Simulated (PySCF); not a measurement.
AuCl, charge -1, doublet, at the geometry of the source list (the multiplicity is a formal guess) (core potentials on Au) (a gas-phase anion, which may not be bound at this level), with bond 2-1 at 1.8 times its length. Base run: CASSCF(5,7)/def2-SVP (PySCF).

The PySCF input:
```python
from pyscf import gto, scf, mcscf
import numpy

mol = gto.Mole()
mol.atom = '''
    Au   -0.661800   -0.631400   -0.643100
    Cl    1.720680    1.641640    1.672060
'''
mol.basis = 'def2-svp'
mol.ecp = {'Au': 'def2-svp'}
mol.charge = -1
mol.spin = 1
mol.verbose = 3
mol.build()

mf = scf.ROHF(mol)
mf.kernel()
mc = mcscf.CASSCF(mf, 7, 5)
mc.fix_spin_(ss=0.75)
mc.kernel()
occ = numpy.linalg.eigvalsh(mc.fcisolver.make_rdm1(mc.ci, mc.ncas, mc.nelecas))[::-1]
ss = mc.fcisolver.spin_square(mc.ci, mc.ncas, mc.nelecas)[0]
print('natural occupations', occ.round(4), ' <S^2>', round(ss, 4))
```

The base run was repeated with changes; each row names its change, and settings that it needs were set with it.

```tsv
change	ΔE vs base (mEh)	natural occupations	<S^2> of the state
base	0.000	1.99 1.98 1.00 0.01 0.01 0.00 0.00	0.75
correction = SC-NEVPT2	-435.3	1.99 1.98 1.00 0.01 0.01 0.00 0.00	0.75
active space = 7 electrons, 8 orbitals	?	?	0.75
active space = 7 electrons, 9 orbitals	?	?	0.75
state_average = 2 states	28.383	-	-
fix_spin_ = off	0.000	1.99 1.98 1.00 0.01 0.01 0.00 0.00	0.75
active space = 3 electrons, 4 orbitals	25.223	1.99 1.00 0.01 0.00	0.75
orbitals = fixed (CASCI)	33.093	2.00 1.99 1.00 0.00 0.00 0.00 0.00	0.75
solver = newton	-2.598	1.99 1.98 1.00 0.01 0.01 0.01 0.00	0.75
conv_tol = 1e-5	0.000	1.99 1.98 1.00 0.01 0.01 0.00 0.00	0.75
orbitals = fixed (CASCI); correction = SC-NEVPT2	?	2.00 1.99 1.00 0.00 0.00 0.00 0.00	0.75
```

Problem. Fill in the missing entries.

Solution. 
- active space = 7 electrons, 8 orbitals, ΔE vs base (mEh): -24.503
- active space = 7 electrons, 8 orbitals, natural occupations: 1.99 1.99 1.98 1.00 0.01 0.01 0.01 0.01
- active space = 7 electrons, 9 orbitals, ΔE vs base (mEh): -50.582
- active space = 7 electrons, 9 orbitals, natural occupations: 1.98 1.98 1.98 1.00 0.01 0.01 0.01 0.01 0.01
- orbitals = fixed (CASCI); correction = SC-NEVPT2, ΔE vs base (mEh): -433.8

Active orbitals are taken around the Fermi level unless the row says otherwise; CASSCF can end in different local minima, and two programs can end on different orbitals. State-averaged rows give the lowest state.

Open shells are given as the SCF converged; they aren't shown to be the lowest states, and a large step between rows can be another state.

A gas-phase anion may not be bound at this level; its values then depend on the basis.
